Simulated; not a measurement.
Input for the program: R-wB97X-V/def2-TZVPPD on BFH2 (SMILES BF). Files ending in .json are basis or fitting sets from the Basis Set Exchange.

Input:
```yaml
crystal:
  periodic: [false, false, false]
  atoms:
    - {symbol: B, position_ang: [-0.32077891, 0.54307438, 1.32237923]}
    - {symbol: F, position_ang: [-0.58585563, -0.69212587, 0.77599864]}
    - {symbol: H, position_ang: [0.71386174, 1.04776723, 0.98142700]}
    - {symbol: H, position_ang: [-1.28113066, 1.23265026, 1.53135889]}
basis:
  gaussian:
    orbitals: def2-TZVPPD.json
hamiltonian:
  xc: {name: wB97X-V}
scf: {lower_state_search: off}
```

Question: Predict the final total energy.

Answer: -125.9251 hartree.
